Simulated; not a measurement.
Basis sets compared for Cr(3-Clacac)3 (C₁₅H₁₈Cl₃CrO₆). The state is a quartet with charge 0. Geometry PBE-D4/def2-SVP. The program on 2 threads of AMD EPYC 7R13 on a shared host and a share (18 GiB) of an NVIDIA H100 80GB HBM3; times are rough, and most runs start from earlier orbitals.

```xyz
43

Cr    0.010   -0.007    0.025
O    -1.837   -0.622    0.173
C    -2.898    0.069    0.359
C    -4.191   -0.703    0.422
C    -2.897    1.483    0.502
Cl   -4.452    2.281    0.731
C    -1.734    2.298    0.490
C    -1.847    3.791    0.662
O    -0.550    1.836    0.339
H    -4.891   -0.362   -0.369
H    -4.705   -0.528    1.389
H    -3.975   -1.779    0.297
H    -0.836    4.236    0.629
H    -2.480    4.229   -0.136
H    -2.341    4.040    1.623
O     0.590   -1.846   -0.279
C     0.679   -2.486   -1.384
C     1.138   -3.918   -1.288
C     0.372   -1.913   -2.647
Cl    0.561   -2.933   -4.073
C    -0.073   -0.578   -2.847
C    -0.356   -0.068   -4.236
O    -0.257    0.254   -1.892
H     2.063   -4.075   -1.879
H     0.376   -4.602   -1.714
H     1.319   -4.168   -0.227
H    -0.687    0.984   -4.173
H     0.549   -0.143   -4.873
H    -1.135   -0.683   -4.730
O     0.248   -0.254    1.946
C     1.292   -0.050    2.657
C     1.165   -0.353    4.128
C     2.518    0.435    2.126
Cl    3.855    0.677    3.250
C     2.746    0.737    0.757
C     4.087    1.254    0.302
O     1.858    0.593   -0.154
H     1.372    0.552    4.735
H     1.912   -1.112    4.437
H     0.145   -0.722    4.333
H     4.057    1.423   -0.789
H     4.339    2.199    0.825
H     4.892    0.534    0.554
```

The 6-31G sets use Cartesian d functions. Single mean-field runs in def2-SVP, def2-TZVP are fitted with def2-universal-jkfit.

Binding counts from free atoms (Cr septet, O triplet, C triplet, Cl doublet, H doublet) in the same basis, without a counterpoise term.

```tsv
level	functions	energy (Eh)	HOMO (eV)	LUMO (eV)	binding per atom (eV)	wall time
HF/STO-3G	168	-3411.1199	-6.45	5.15	3.85	9.5 s
HF/6-31G	293	-3449.0673	-9.00	1.96	2.99	8 s
PBE-D4/def2-SVP	469	-3455.8139	-4.69	-3.05	4.84	20 s
PBE0-D4/def2-SVP	469	-3455.9646	-6.25	-2.02	4.69	30 s
```

Problem. Estimate the rows for HF/def2-TZVP, PBE-D4/def2-TZVP (with forces), PBE0-D4/def2-TZVP.

Solution. 
```
                         level  functions  energy (Eh)  HOMO (eV)  LUMO (eV)  binding per atom (eV)  wall time
                  HF/def2-TZVP        915   -3450.1136      -8.86       2.04                   3.21       21 s
PBE-D4/def2-TZVP (with forces)        915   -3457.5829      -4.74      -3.14                   4.76       21 s
             PBE0-D4/def2-TZVP        915   -3457.7208      -6.30      -2.07                   4.61       20 s
```
